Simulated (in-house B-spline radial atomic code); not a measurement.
One electron outside the [He] 2s2 2p6 core: Cn CII (Cn101+)

Computed with an all-electron radial atomic-structure program (B-spline basis), no-pair Dirac-Coulomb Hamiltonian, finite nucleus. Rungs: frozen-core Dirac-Hartree-Fock (DHF); Brueckner orbitals from the second-order correlation potential; the same with the Coulomb interaction screened by the core and the hole-particle interaction summed; Breit and QED terms from differences of relaxed Dirac-Fock atoms, where computed. Partial waves beyond l = 6 are extrapolated. The tables show a selection of states; those near core-excited levels, with erratic corrections or far from their DHF start are never shown.

The configuration is carried over from the isoelectronic series.

Command:
```bash
python run_mb.py task.json out
```
Settings (nuclear radius in fm, box in bohr, cutoff in hartree):
```
basis_form          2
Z                   112
core_configuration  [He] 2s2 2p6
rms_radius          6.07159
mass_number         285
speed_of_light      137.036
box_radius          2.071
lmax                6
intervals           55
virtual_cutoff      25088.0
```

Run time, properties included: 41 s on 1 thread of Arm Neoverse N1, with other jobs on the host.

Removal energies (eV):

| state | DHF | second order | screened | Breit + QED | final |
| --- | --- | --- | --- | --- | --- |
| 3s1/2 | 20420.6 | 20422 | 20421.9 | -59.2 | 20362.8 |
| 3p1/2 | 20119.6 | 20121.5 | 20121.4 | -61.7 | 20059.7 |
| 3p3/2 | 17008.2 | 17009.3 | 17009.3 | -26.5 | 16982.9 |
| 3d3/2 | 16686.1 | 16687.6 | 16687.6 | -19.3 | 16668.3 |
| 3d5/2 | 16115.7 | 16116.8 | 16116.8 | -10.2 | 16106.5 |
| 4s1/2 | 10846.4 | 10847 | 10847 | -22.6 | 10824.5 |
| 4p1/2 | 10725.7 | 10726.6 | 10726.6 | -23.2 | 10703.3 |
| 4p3/2 | 9461.87 | 9462.39 | 9462.38 | -10.8 | 9451.62 |
| 4d3/2 | 9339.75 | 9340.31 | 9340.31 | -7.62 | 9332.69 |
| 4d5/2 | 9093.22 | 9093.61 | 9093.6 | -3.93 | 9089.68 |
| 4f5/2 | 9037.38 | 9037.72 | 9037.72 | - | - |
| 4f7/2 | 8930.17 | ? | ? | ? | ? |
| 5s1/2 | 6687.89 | 6688.16 | 6688.15 | - | - |
| 5p1/2 | 6628.72 | 6629.11 | 6629.1 | - | - |
| 5p3/2 | 5999.57 | 5999.82 | 5999.82 | - | - |
| 5d3/2 | 5939.95 | ? | ? | ? | ? |
| 5d5/2 | 5813.09 | 5813.27 | 5813.27 | - | - |
| 5f5/2 | 5785.13 | 5785.32 | 5785.32 | - | - |
| 5f7/2 | 5729.74 | 5729.9 | 5729.9 | - | - |
| 5g7/2 | 5726.18 | 5726.23 | 5726.23 | - | - |
| 5g9/2 | 5693.99 | 5694.04 | 5694.04 | - | - |

Problem. What does correlation do to 4f7/2?

Solution. It adds 0.2911 eV to the removal energy in second order and 0.2923 eV with screening, giving 8930.47 eV before Breit and QED terms, which weren't computed for this state.

Problem. What does correlation do to 5d3/2?

Solution. It adds 0.2532 eV to the removal energy in second order and 0.2512 eV with screening, giving 5940.2 eV before Breit and QED terms, which weren't computed for this state.

Electric-dipole lines from 3s1/2 (reduced matrix elements in atomic units, length form, static core polarisation, sign of DHF taken positive):

```csv
upper,DHF,+ core polarisation,+ Brueckner,λ (nm),A (s⁻¹)
3p1/2,0.07681,0.07636,0.07635,4.0906,8.63e+10
```

Magnetic hyperfine constants per unit nuclear g factor (MHz, nucleus as a uniformly magnetised ball; they apply to isotopes with nuclear spin):

```json
{"state": "3s1/2", "DHF": "7.054e+07", "+ core polarisation": "7.174e+07", "+ Brueckner": "7.176e+07"}
{"state": "3p1/2", "DHF": "3.093e+07", "+ core polarisation": "3.142e+07", "+ Brueckner": "3.144e+07"}
{"state": "3p3/2", "DHF": "995900", "+ core polarisation": "997600", "+ Brueckner": "997900"}
{"state": "4s1/2", "DHF": "2.794e+07", "+ core polarisation": "2.838e+07", "+ Brueckner": "2.838e+07"}
{"state": "4p1/2", "DHF": "1.255e+07", "+ core polarisation": "1.272e+07", "+ Brueckner": "1.272e+07"}
{"state": "4p3/2", "DHF": "423300", "+ core polarisation": "419900", "+ Brueckner": "420000"}
```
